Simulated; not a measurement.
Reactions of BClH2S (`SBCl`).

Program: an electronic-structure code. Geometries: PBE0-D4/def2-TZVP. ΔE: electronic, gas phase. CCSD(T)/CBS is the MP2 limit (def2-TZVPP, def2-QZVPP) plus CCSD(T) − MP2 in def2-TZVPP, frozen cores. This one scheme is used for every species. DFT in def2-TZVPP. For Br, Ga, Se outer-core shells are correlated without core-valence functions, which leaves a few kJ/mol of doubt a bond. Scalar relativity is left out up to krypton. Each species was taken in one conformer, which may not be the lowest.

```tsv
reaction	ωB97M-V (kJ/mol)
`SBCl` + `BS` → `BSBS` + HCl	33
`SBCl` + H₂S → `SBS` + HCl	10
`SBCl` + CH₃SH → `CSBCl` + H₂S	-6
`SBCl` + CH₃NH₂ → `NCBCl` + H₂S	72
`SBCl` + `C[SeH]` → `C[Se]BCl` + H₂S	4
`SBCl` + `O[SiH2]F` → `F[SiH2]OBS` + HCl	-32
`SBCl` + HBr → `ClBBr` + H₂S	5
`SBCl` + `N[SiH3]` → `[SiH3]NBS` + HCl	-30
`SBCl` + `BCl` → `SBBCl` + HCl	95
`SBCl` + `[CH3][GaH][CH3]` → `[CH3][Ga]([CH3])[BH]Cl` + H₂S	102
```

Question: Give the CCSD(T)/CBS values in the same order. (An estimate is asked.)

Answer: Computed: 27, 7, -7, 75, -2, -32, 2, -31, 92, 96 kJ/mol.

Largest T1 diagnostic: 0.015, for `BSBS`.

Wall-clock times of runs on species here (2 to 12 atoms): PBE0-D4/def2-TZVPP single point (22 runs), 0.2 to 4.7 s each; PBE0-D4/def2-TZVP vibrational analysis (21 runs), 1.5 s to 3.9 min each. They ran on 2 to 4 threads of various AMD EPYC, Arm Neoverse and Intel Xeon processors (where recorded). Some hosts were shared with other jobs. The program was a development build.
